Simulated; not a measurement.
The numbers below are computed, except where a source is named.
Se5+, configuration [Ne] 3s2 3p5.5 3d10 4s1.5 (fractional occupations, a model configuration).

Level of theory: non-relativistic Kohn-Sham, PW91, spin-polarised, spherical densities, point nucleus; open shells are filled with parallel spins first (a radial shooting solver on a logarithmic mesh with Libxc functionals).

Energy parts (eV):
total: -65106.869
kinetic: 65070.101
electron-nucleus: -153516.005
Hartree: 25649.849
exchange-correlation: -2310.814

Orbitals (lengths in bohr, moments of r in powers of bohr; r(max) is where P^2 peaks; r(90%) holds 90 % of the orbital's charge):
orbital  occ.  eigenvalue (eV)      <r>  r(90%)   r(max)
1s up       1        -12384.69  0.04499  0.0801  0.02971
1s down     1        -12384.25  0.04499  0.0801  0.02971
2s up       1        -1640.207   0.1999   0.309   0.1681
2s down     1        -1639.911   0.1999   0.309   0.1681
2p up       3        -1481.509   0.1727   0.281   0.1332
2p down     3        -1481.065   0.1727   0.281   0.1332
3s up       1        -281.8254   0.5814   0.865   0.5105
3s down     1        -280.8312   0.5816   0.865   0.5106
3p up       3        -226.9859   0.5885   0.898   0.5025
3p down   2.5        -225.9919   0.5887   0.898   0.5027
3d up       5        -129.5523   0.6078   0.998   0.4481
3d down     5        -128.6509   0.6076   0.997   0.4479
4s up       1         -76.9782    1.536    2.22    1.393
4s down   0.5         -75.8821    1.540    2.23    1.393

The highest occupied level is 4s down at -75.882 eV. Summed over all electrons, <r^2> = 11.86 bohr^2, which gives a Langevin (diamagnetic) susceptibility term of -9.39 x 10^-6 cm^3/mol.

Run time: the run behind this needed 0.13 s of wall time on one thread (processor not recorded).
